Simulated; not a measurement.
Cost and result for the atomization energy of `F[SiH2][CH2][SnH2][F]` (11 atoms, 10 bonds).

Cartesian coordinates in Å:
```
F -1.2173 -2.2232 -1.5830
Si -0.0942 -1.2050 -1.0533
C -0.8702 -0.0917 0.2169
Sn 0.5197 1.3160 1.0075
F 2.1347 0.8663 0.0413
H 0.3795 -0.4322 -2.2234
H 0.9878 -2.0212 -0.4586
H -1.2622 -0.6877 1.0453
H -1.7014 0.4609 -0.2290
H 0.9180 1.0813 2.6460
H 0.2056 2.9364 0.5903
```

The species carries charge 0 and has multiplicity 1. Correlated methods include outer-core shells of Sn, which these sets cover unevenly. Sn: def2 effective core potential. Geometry: relaxed with PBE0-D4/def2-TZVP. It is one conformer, not always the lowest. Program: an electronic-structure code. Hardware: A = 2 threads of an AMD EPYC 7R13 on a shared host; B = 2 threads of an AMD EPYC 7R13 on a shared host and a share of an NVIDIA H100 80 GB. Times are those of one run each, without the atoms' runs, and a repeat can differ threefold. Electronic energies, without spin–orbit coupling; frozen cores. CCSD(T)/CBS adds CCSD(T) − MP2 in def2-TZVPP to the MP2 limit, and its time is that of the two runs behind it. T1 = 0.013. With those shells the extrapolation isn't a true limit. B3LYP takes the VWN-RPA correlation (the form of Gaussian; ORCA's B3LYP/G).

CCSD(T)/CBS is a level of theory with its own doubt, some kJ/mol a heavy atom from the limit and from the frozen cores, so smaller differences don't rank the functionals.

```csv
level,functions,wall time,atomization (kcal/mol),difference from CCSD(T)/CBS,per bond
MP2/def2-QZVPP [B],503,3.8 s,879.6,-1.5,-0.1
PBE-D4/def2-TZVPP (with forces) [A],269,4.2 s,874.8,-6.3,-0.6
CCSD(T)/def2-TZVPP [B],269,4.4 s,855.7,-25.4,-2.5
PBE0-D4/def2-TZVPP [A],269,6 s,862.3,-18.8,-1.9
r2SCAN-D4/def2-TZVPP (with forces) [A],269,7.5 s,872.7,-8.4,-0.8
CCSD(T)/CBS(def2),–,8.2 s,881.1,0.0,0.0
B3LYP-D4/def2-TZVPP (with forces) [A],269,9.5 s,867.7,-13.4,-1.3
B2PLYP/def2-TZVPP [A],269,12 s,860.8,-20.3,-2.0
ωB97X-V/def2-TZVPP [A],269,14 s,879.6,-1.5,-0.1
ωB97M-V/def2-TZVPP (with forces) [A],269,21 s,873.7,-7.4,-0.7
```

The D4 term adds +9.3 kcal/mol with B3LYP and +4.9 kcal/mol with PBE0; it sums over pairs of atoms, weighted by their polarisabilities, and B3LYP, whose exchange is more repulsive, gets the larger term. From PBE to PBE0 (25 % exact exchange), in def2-TZVPP and without D4, the atomization energy moves by −11.7 kcal/mol: exact exchange takes away binding that semilocal exchange gives to molecules. In def2-TZVPP, CCSD(T) changes the Hartree–Fock value by +210.4 kcal/mol (the triples alone add +11.5 kcal/mol) and MP2 changes it by +218.7 kcal/mol; breaking electron pairs costs correlation energy, which Hartree–Fock lacks.

Spin–orbit coupling would lower the free Sn atoms strongly, and the atomization energy with them, by more than many differences here. For some Ge, Se and Sn compounds the MP2-based and the directly extrapolated limit differ by 10 to 25 kJ/mol.
